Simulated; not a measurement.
Results of a calculation; reference values are marked as such.
Si3+, configuration [Ne] 3s1.

Level of theory: non-relativistic Kohn-Sham, LDA (Slater exchange, Perdew-Wang correlation), spin-unpolarised, spherical densities, point nucleus (a radial shooting solver on a logarithmic mesh with Libxc functionals).

Energy parts (Ry):
part                       energy
total                  -572.12301
kinetic                 570.84890
electron-nucleus      -1336.66950
Hartree                 231.07215
exchange-correlation    -37.37455

Orbitals (lengths in bohr, moments of r in powers of bohr):
| orbital | occ. | eigenvalue (Ry) | <1/r> | <r^4> |
|---|---|---|---|---|
| 1s | 2 | -133.1380 | 13.53 | 0.0007357 |
| 2s | 2 | -12.82292 | 2.567 | 0.2777 |
| 2p | 6 | -9.70860 | 2.467 | 0.2874 |
| 3s | 1 | -2.91089 | 0.7460 | 23.32 |

The highest occupied level is 3s at -39.605 eV. Summed over all electrons, <r^2> = 6.861 bohr^2, which gives a Langevin (diamagnetic) susceptibility term of -5.43 x 10^-6 cm^3/mol. Virial ratio -V/T = 2.00223. For comparison, the ionisation energy in NIST's Atomic Spectra Database is 45.142 eV (measured). In exact Kohn-Sham theory the highest level is minus the ionisation energy, but local and semilocal functionals leave it too shallow, through self-interaction and a potential that decays too fast; potentials with the right tail come closer. The density falls to 0.001 e/bohr^3 at r = 3.03 bohr. The electron density at the nucleus is 1753 e/bohr^3.

Beside tabulated values, note that spin-unpolarised runs miss the spin-polarisation part of the exchange energy of open shells.

Timing: the run behind this took 0.06 s (wall time) on one thread (processor not recorded).
